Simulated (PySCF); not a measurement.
PySCF input file for C2H4BClO2Si, SMILES OB(O)C#C[SiH2]Cl, PBE/def2-TZVP. Coordinates come from a PBE0-D3(BJ)/def2-SVP optimisation. This is a generated structure with no PubChem entry under its InChIKey; it may be hypothetical. One conformer was computed; it need not be the lowest.

```python
import numpy as np
from pyscf import gto, scf, dft, lo
from pyscf.data import radii
from pyscf.prop.polarizability import rks as pol

mol = gto.M(
    atom='''
    Si    0.90457142   -1.81256740   -0.00000000
    Cl   -0.83820877   -2.92203678   -0.00000000
    C     0.49548206   -0.03176020    0.00000001
    C     0.21899730    1.16100771    0.00000000
    B    -0.14548802    2.67103897    0.00000000
    O     0.81516442    3.62500768   -0.00000000
    O    -1.43683593    3.07591312   -0.00000000
    H     1.67655047   -2.14396896   -1.22571998
    H     1.67655047   -2.14396896    1.22571998
    H     1.70360459    3.25878198    0.00000000
    H    -2.05722025    2.34167845   -0.00000000
    ''',
    basis='def2-TZVP',
    charge=0,
    spin=0,
    symmetry=True,
    max_memory=1600,
    verbose=4,
)
mf = dft.RKS(mol, xc='pbe').density_fit(auxbasis='def2-universal-jkfit')
mf.grids.level = 3
mf.conv_tol = 1e-10
mf.max_cycle = 100
mf.kernel()
mf.analyze()

dm = mf.make_rdm1()
dma, dmb = (dm[0], dm[1]) if dm.ndim == 3 else (dm / 2, dm / 2)
S, Zs, sl = mol.intor('int1e_ovlp'), mol.atom_charges(), mol.aoslice_by_atom()[:, 2:]
def atom_sum(d, blocks=sl):
    return np.array([d[p0:p1].sum() for p0, p1 in blocks])
pop = {'Mulliken': (atom_sum(np.diag(dma @ S)), atom_sum(np.diag(dmb @ S)))}
for name, c in (('lowdin', lo.orth_ao(mol, 'lowdin', pre_orth_ao=None)), ('meta_lowdin', lo.orth_ao(mol, 'meta_lowdin'))):
    c = S @ c
    pop[name] = (atom_sum(np.diag(c.T @ dma @ c)), atom_sum(np.diag(c.T @ dmb @ c)))
orbo = mf.mo_coeff[:, mf.mo_occ > 0]
c = S @ lo.vec_lowdin(lo.iao.iao(mol, orbo), S)
ref = lo.iao.reference_mol(mol).aoslice_by_atom()[:, 2:]
pop['IAO'] = (atom_sum(np.diag(c.T @ dma @ c), ref), atom_sum(np.diag(c.T @ dmb @ c), ref))
for name, (a, b) in pop.items():
    print(name, 'charges', (Zs - a - b).round(4), 'spin', (a - b).round(4))
PS, RS = (dma + dmb) @ S, (dma - dmb) @ S
mayer = np.array([[(PS[a:b, c:d] * PS[c:d, a:b].T + RS[a:b, c:d] * RS[c:d, a:b].T).sum() for c, d in sl] for a, b in sl])
c = S @ lo.orth_ao(mol, 'lowdin', pre_orth_ao=None)
wa, wb = c.T @ dma @ c, c.T @ dmb @ c
wiberg = np.array([[2 * (wa[a:b, e:f]**2 + wb[a:b, e:f]**2).sum() for e, f in sl] for a, b in sl])
for i in range(mol.natm):
    for j in range(i):
        if max(mayer[i, j], wiberg[i, j]) > 0.1:
            print(f'bond order {mol.atom_symbol(j)}{j + 1}-{mol.atom_symbol(i)}{i + 1}: Mayer {mayer[i, j]:.3f}, Wiberg (Lowdin) {wiberg[i, j]:.3f}')
# multipoles about the centre of nuclear charge
Zn = np.array([gto.charge(mol.atom_pure_symbol(i)) for i in range(mol.natm)])
O = Zn @ mol.atom_coords() / Zn.sum()
R = mol.atom_coords() - O
with mol.with_common_orig(O):
    r, rr = mol.intor('int1e_r'), mol.intor('int1e_rr').reshape(3, 3, mol.nao, mol.nao)
dip = (Zs @ R - np.einsum('xij,ij->x', r, dma + dmb)) * 2.541746473
q2 = np.einsum('a,ax,ay->xy', Zs, R, R) - np.einsum('xyij,ij->xy', rr, dma + dmb)
quad = (1.5 * q2 - 0.5 * np.trace(q2) * np.eye(3)) * 1.3450342
print('dipole / D', dip.round(4), 'traceless quadrupole (Buckingham) / D A', quad.round(4))
# charges fitted to the electrostatic potential on shells of 1.4 to 2.0 van der Waals radii
rv = radii.VDW[Zn]
leb = dft.LebedevGrid.MakeAngularGrid(50)[:, :3]
pts = np.vstack([p for s in (1.4, 1.6, 1.8, 2.0) for i in range(mol.natm) for p in [mol.atom_coord(i) + s * rv[i] * leb]
                 for p in [p[(np.linalg.norm(p[:, None] - mol.atom_coords(), axis=2) >= s * rv - 1e-6).all(1)]]])
A = 1 / np.linalg.norm(pts[:, None] - mol.atom_coords(), axis=2)
V = A @ Zs - np.hstack([np.einsum('gij,ij->g', mol.intor('int1e_grids', grids=p), dma + dmb) for p in np.array_split(pts, 40)])
n = mol.natm
esp = np.linalg.solve(np.block([[A.T @ A, np.ones((n, 1))], [np.ones((1, n)), np.zeros((1, 1))]]), np.r_[A.T @ V, mol.charge])[:n]
print('ESP charges', esp.round(4))
p = pol.Polarizability(mf)
p.max_cycle_cphf = 60
try:
    alpha = p.polarizability()
except RuntimeError as err:
    print('polarisability failed:', err)
```

Output:

```
PySCF version 2.14.0

[INPUT] verbose = 4
[INPUT] num. atoms = 11
[INPUT] num. electrons = 68
[INPUT] charge = 0
[INPUT] spin (= nelec alpha-beta = 2S) = 0
[INPUT] symmetry True subgroup None
[INPUT] Mole.unit = angstrom
[INPUT] Symbol           X                Y                Z      unit          X                Y                Z       unit  Magmom
[INPUT]  1 Si     0.904571420000  -1.812567400000   0.000000000000 AA    1.709392243909  -3.425255968315   0.000000000000 Bohr   0.0
[INPUT]  2 Cl    -0.838208770000  -2.922036780000   0.000000000000 AA   -1.583985010509  -5.521849240106   0.000000000000 Bohr   0.0
[INPUT]  3 C      0.495482060000  -0.031760200000   0.000000010000 AA    0.936325393035  -0.060018079661   0.000000018897 Bohr   0.0
[INPUT]  4 C      0.218997300000   1.161007710000   0.000000000000 AA    0.413844919019   2.193986600408   0.000000000000 Bohr   0.0
[INPUT]  5 B     -0.145488020000   2.671038970000   0.000000000000 AA   -0.274932512205   5.047532121340   0.000000000000 Bohr   0.0
[INPUT]  6 O      0.815164420000   3.625007680000   0.000000000000 AA    1.540437500290   6.850271714645   0.000000000000 Bohr   0.0
[INPUT]  7 O     -1.436835930000   3.075913120000   0.000000000000 AA   -2.715226393635   5.812633379756   0.000000000000 Bohr   0.0
[INPUT]  8 H      1.676550470000  -2.143968960000  -1.225719980000 AA    3.168221222311  -4.051514153969  -2.316275067607 Bohr   0.0
[INPUT]  9 H      1.676550470000  -2.143968960000   1.225719980000 AA    3.168221222311  -4.051514153969   2.316275067607 Bohr   0.0
[INPUT] 10 H      1.703604590000   3.258781980000   0.000000000000 AA    3.219346099652   6.158205441868   0.000000000000 Bohr   0.0
[INPUT] 11 H     -2.057220250000   2.341678450000   0.000000000000 AA   -3.887582850409   4.425130942296   0.000000000000 Bohr   0.0

nuclear repulsion = 350.464281392798
point group symmetry = Cs
symmetry origin: [ 1.38950449e-09 -1.11160406e-09  1.66740540e-09]
[...]
 ** Mulliken pop  **
pop of  0 Si 1s           1.99998
pop of  0 Si 2s           1.99956
pop of  0 Si 3s           1.04265
pop of  0 Si 4s           0.00666
pop of  0 Si 5s           0.00031
pop of  0 Si 2px          1.99978
pop of  0 Si 2py          1.99979
pop of  0 Si 2pz          1.99980
pop of  0 Si 3px          0.65330
pop of  0 Si 3py          0.66034
pop of  0 Si 3pz          0.89076
pop of  0 Si 4px          0.01371
pop of  0 Si 4py          0.01046
pop of  0 Si 4pz          0.01161
pop of  0 Si 5px          0.00041
pop of  0 Si 5py          0.00168
pop of  0 Si 5pz          0.00041
pop of  0 Si 6px          0.00006
pop of  0 Si 6py          0.00016
pop of  0 Si 6pz          0.00008
pop of  0 Si 3dxy         0.00779
pop of  0 Si 3dyz         0.00681
pop of  0 Si 3dz^2        0.00596
pop of  0 Si 3dxz         0.01189
pop of  0 Si 3dx2-y2      0.00957
pop of  0 Si 4dxy         0.00212
pop of  0 Si 4dyz         0.00063
pop of  0 Si 4dz^2        0.00164
pop of  0 Si 4dxz         0.00239
pop of  0 Si 4dx2-y2      0.00174
pop of  0 Si 4f-3         0.00111
pop of  0 Si 4f-2         0.00011
pop of  0 Si 4f-1         0.00028
pop of  0 Si 4f+0         0.00027
pop of  0 Si 4f+1         0.00145
pop of  0 Si 4f+2         0.00023
pop of  0 Si 4f+3         0.00064
pop of  1 Cl 1s           1.99999
pop of  1 Cl 2s           1.99963
pop of  1 Cl 3s           1.86404
pop of  1 Cl 4s           0.00127
pop of  1 Cl 5s           0.00021
pop of  1 Cl 2px          1.99988
pop of  1 Cl 2py          1.99989
pop of  1 Cl 2pz          1.99989
pop of  1 Cl 3px          1.64311
pop of  1 Cl 3py          1.80678
pop of  1 Cl 3pz          1.93054
pop of  1 Cl 4px          0.00205
pop of  1 Cl 4py          0.00143
pop of  1 Cl 4pz          0.00171
pop of  1 Cl 5px          0.00037
pop of  1 Cl 5py          0.00021
pop of  1 Cl 5pz          0.00013
pop of  1 Cl 6px          0.00010
pop of  1 Cl 6py          0.00009
pop of  1 Cl 6pz          0.00014
pop of  1 Cl 3dxy         0.00790
pop of  1 Cl 3dyz         0.00106
pop of  1 Cl 3dz^2        0.00299
pop of  1 Cl 3dxz         0.00254
pop of  1 Cl 3dx2-y2      0.00458
pop of  1 Cl 4dxy         0.00040
pop of  1 Cl 4dyz         0.00018
pop of  1 Cl 4dz^2        0.00016
pop of  1 Cl 4dxz         0.00024
pop of  1 Cl 4dx2-y2      0.00035
pop of  1 Cl 4f-3         0.00062
pop of  1 Cl 4f-2         0.00018
pop of  1 Cl 4f-1         0.00012
pop of  1 Cl 4f+0         0.00013
pop of  1 Cl 4f+1         0.00028
pop of  1 Cl 4f+2         0.00005
pop of  1 Cl 4f+3         0.00033
pop of  2 C 1s            1.99985
pop of  2 C 2s            1.08419
pop of  2 C 3s            0.00496
pop of  2 C 4s            0.00146
pop of  2 C 5s            0.00025
pop of  2 C 2px           1.02799
pop of  2 C 2py           1.17813
pop of  2 C 2pz           0.96164
pop of  2 C 3px           0.00189
pop of  2 C 3py           0.00351
pop of  2 C 3pz           0.00178
pop of  2 C 4px           0.00072
pop of  2 C 4py           0.00246
pop of  2 C 4pz           0.00046
pop of  2 C 3dxy          0.00099
pop of  2 C 3dyz          0.00003
pop of  2 C 3dz^2         0.00115
pop of  2 C 3dxz          0.00022
pop of  2 C 3dx2-y2       0.00266
pop of  2 C 4dxy          0.00057
pop of  2 C 4dyz          0.00065
pop of  2 C 4dz^2         0.00010
pop of  2 C 4dxz          0.00012
pop of  2 C 4dx2-y2       0.00032
pop of  2 C 4f-3          0.00136
pop of  2 C 4f-2          0.00009
pop of  2 C 4f-1          0.00106
pop of  2 C 4f+0          0.00019
pop of  2 C 4f+1          0.00010
pop of  2 C 4f+2          0.00026
pop of  2 C 4f+3          0.00112
pop of  3 C 1s            1.99985
pop of  3 C 2s            1.03885
pop of  3 C 3s            0.00520
pop of  3 C 4s            0.00054
pop of  3 C 5s            0.00015
pop of  3 C 2px           0.93650
pop of  3 C 2py           1.15664
pop of  3 C 2pz           0.95754
pop of  3 C 3px           0.00175
pop of  3 C 3py           0.00341
pop of  3 C 3pz           0.00088
pop of  3 C 4px           0.00055
pop of  3 C 4py           0.00127
pop of  3 C 4pz           0.00024
pop of  3 C 3dxy          0.00096
pop of  3 C 3dyz          0.00008
pop of  3 C 3dz^2         0.00100
pop of  3 C 3dxz          0.00020
pop of  3 C 3dx2-y2       0.00203
pop of  3 C 4dxy          0.00039
pop of  3 C 4dyz          0.00032
pop of  3 C 4dz^2         0.00010
pop of  3 C 4dxz          0.00010
pop of  3 C 4dx2-y2       0.00018
pop of  3 C 4f-3          0.00105
pop of  3 C 4f-2          0.00006
pop of  3 C 4f-1          0.00084
pop of  3 C 4f+0          0.00013
pop of  3 C 4f+1          0.00007
pop of  3 C 4f+2          0.00017
pop of  3 C 4f+3          0.00083
pop of  4 B 1s            1.99954
pop of  4 B 2s            0.65790
pop of  4 B 3s            0.00693
pop of  4 B 4s            0.00073
pop of  4 B 5s            0.00152
pop of  4 B 2px           0.62855
pop of  4 B 2py           0.73600
pop of  4 B 2pz           0.53468
pop of  4 B 3px           0.01241
pop of  4 B 3py           0.01668
pop of  4 B 3pz           0.00320
pop of  4 B 4px           0.00298
pop of  4 B 4py           0.00194
pop of  4 B 4pz           0.00022
pop of  4 B 3dxy          0.00240
pop of  4 B 3dyz          0.00098
pop of  4 B 3dz^2         0.00128
pop of  4 B 3dxz          0.00611
pop of  4 B 3dx2-y2       0.00268
pop of  4 B 4dxy          0.00080
pop of  4 B 4dyz          0.00035
pop of  4 B 4dz^2         0.00026
pop of  4 B 4dxz          0.00003
pop of  4 B 4dx2-y2       0.00084
pop of  4 B 4f-3          0.00032
pop of  4 B 4f-2          0.00004
pop of  4 B 4f-1          0.00052
pop of  4 B 4f+0          0.00063
pop of  4 B 4f+1          0.00126
pop of  4 B 4f+2          0.00010
pop of  4 B 4f+3          0.00028
pop of  5 O 1s            1.99993
pop of  5 O 2s            1.56653
pop of  5 O 3s            0.00307
pop of  5 O 4s            0.00100
pop of  5 O 5s            0.00003
pop of  5 O 2px           1.38336
pop of  5 O 2py           1.74313
pop of  5 O 2pz           1.74870
pop of  5 O 3px           0.00658
pop of  5 O 3py           0.00289
pop of  5 O 3pz           0.00201
pop of  5 O 4px           0.00025
pop of  5 O 4py           0.00037
pop of  5 O 4pz           0.00017
pop of  5 O 3dxy          0.00450
pop of  5 O 3dyz          0.00230
pop of  5 O 3dz^2         0.00318
pop of  5 O 3dxz          0.00004
pop of  5 O 3dx2-y2       0.00149
pop of  5 O 4dxy          0.00032
pop of  5 O 4dyz          0.00016
pop of  5 O 4dz^2         0.00038
pop of  5 O 4dxz          0.00001
pop of  5 O 4dx2-y2       0.00008
pop of  5 O 4f-3          0.00046
pop of  5 O 4f-2          0.00001
pop of  5 O 4f-1          0.00019
pop of  5 O 4f+0          0.00014
pop of  5 O 4f+1          0.00027
pop of  5 O 4f+2          0.00002
pop of  5 O 4f+3          0.00021
pop of  6 O 1s            1.99993
pop of  6 O 2s            1.56632
pop of  6 O 3s            0.00306
pop of  6 O 4s            0.00100
pop of  6 O 5s            0.00003
pop of  6 O 2px           1.46195
pop of  6 O 2py           1.66477
pop of  6 O 2pz           1.74781
pop of  6 O 3px           0.00552
pop of  6 O 3py           0.00393
pop of  6 O 3pz           0.00199
pop of  6 O 4px           0.00020
pop of  6 O 4py           0.00043
pop of  6 O 4pz           0.00017
pop of  6 O 3dxy          0.00332
pop of  6 O 3dyz          0.00201
pop of  6 O 3dz^2         0.00318
pop of  6 O 3dxz          0.00034
pop of  6 O 3dx2-y2       0.00267
pop of  6 O 4dxy          0.00016
pop of  6 O 4dyz          0.00014
pop of  6 O 4dz^2         0.00038
pop of  6 O 4dxz          0.00002
pop of  6 O 4dx2-y2       0.00024
pop of  6 O 4f-3          0.00029
pop of  6 O 4f-2          0.00001
pop of  6 O 4f-1          0.00022
pop of  6 O 4f+0          0.00014
pop of  6 O 4f+1          0.00024
pop of  6 O 4f+2          0.00003
pop of  6 O 4f+3          0.00039
pop of  7 H 1s            1.06342
pop of  7 H 2s            0.00442
pop of  7 H 3s            0.00094
pop of  7 H 2px           0.00095
pop of  7 H 2py           0.00039
pop of  7 H 2pz           0.00288
pop of  8 H 1s            1.06342
pop of  8 H 2s            0.00442
pop of  8 H 3s            0.00094
pop of  8 H 2px           0.00095
pop of  8 H 2py           0.00039
pop of  8 H 2pz           0.00288
pop of  9 H 1s            0.62211
pop of  9 H 2s            0.00739
pop of  9 H 3s            0.00638
pop of  9 H 2px           0.00068
pop of  9 H 2py           0.00114
pop of  9 H 2pz           0.00154
pop of  10 H 1s           0.62090
pop of  10 H 2s           0.00740
pop of  10 H 3s           0.00640
pop of  10 H 2px          0.00078
pop of  10 H 2py          0.00104
pop of  10 H 2pz          0.00152
 [note: PySCF takes these on meta-Lowdin orbitals]
 ** Mulliken atomic charges  **
charge of    0Si =      0.65383
charge of    1Cl =     -0.27356
charge of    2C =     -0.28026
charge of    3C =     -0.11186
charge of    4B =      0.37781
charge of    5O =     -0.47179
charge of    6O =     -0.47088
charge of    7H =     -0.07300
charge of    8H =     -0.07300
charge of    9H =      0.36075
charge of   10H =      0.36195
Dipole moment(X, Y, Z, Debye):  1.30670, -1.04916, -0.00000
Mulliken charges [ 0.3646 -0.2148 -0.1662 -0.1788  0.2439 -0.338  -0.3374 -0.0072 -0.0072
  0.3193  0.3218] spin [0. 0. 0. 0. 0. 0. 0. 0. 0. 0. 0.]
lowdin charges [-0.0271  0.2304 -0.1637  0.0257 -0.9459  0.2427  0.2441 -0.0184 -0.0184
  0.2146  0.2159] spin [0. 0. 0. 0. 0. 0. 0. 0. 0. 0. 0.]
meta_lowdin charges [ 0.6538 -0.2736 -0.2803 -0.1119  0.3778 -0.4718 -0.4709 -0.073  -0.073
  0.3608  0.362 ] spin [0. 0. 0. 0. 0. 0. 0. 0. 0. 0. 0.]
IAO charges [ 0.7936 -0.2979 -0.3298 -0.1497  0.4526 -0.5124 -0.5116 -0.1038 -0.1038
  0.3808  0.382 ] spin [0. 0. 0. 0. 0. 0. 0. 0. 0. 0. 0.]
bond order Si1-Cl2: Mayer 1.182, Wiberg (Lowdin) 1.844
bond order Si1-C3: Mayer 0.981, Wiberg (Lowdin) 1.221
bond order Si1-C4: Mayer 0.187, Wiberg (Lowdin) 0.307
bond order C3-C4: Mayer 2.643, Wiberg (Lowdin) 2.702
bond order C3-B5: Mayer 0.051, Wiberg (Lowdin) 0.342
bond order C4-B5: Mayer 1.063, Wiberg (Lowdin) 1.174
bond order C4-O6: Mayer -0.008, Wiberg (Lowdin) 0.126
bond order B5-O6: Mayer 1.369, Wiberg (Lowdin) 2.008
bond order C4-O7: Mayer -0.008, Wiberg (Lowdin) 0.127
bond order B5-O7: Mayer 1.372, Wiberg (Lowdin) 2.010
bond order O6-O7: Mayer 0.023, Wiberg (Lowdin) 0.112
bond order Si1-H8: Mayer 0.919, Wiberg (Lowdin) 0.919
bond order Si1-H9: Mayer 0.919, Wiberg (Lowdin) 0.919
bond order B5-H10: Mayer 0.025, Wiberg (Lowdin) 0.152
bond order O6-H10: Mayer 0.873, Wiberg (Lowdin) 0.939
bond order B5-H11: Mayer 0.025, Wiberg (Lowdin) 0.152
bond order O7-H11: Mayer 0.872, Wiberg (Lowdin) 0.937
dipole / D [ 1.3067 -1.0492 -0.    ] traceless quadrupole (Buckingham) / D A [[ 13.3991   1.9023  -0.    ]
 [  1.9023 -15.6331  -0.    ]
 [ -0.      -0.       2.234 ]]
ESP charges [ 0.0509 -0.0951  0.1344 -0.5533  0.7884 -0.6161 -0.6042  0.0273  0.0273
  0.4228  0.4177]
Isotropic polarizability 84.4907034915
Polarizability anisotropy 56.183982482
```

Self-consistency was reached.
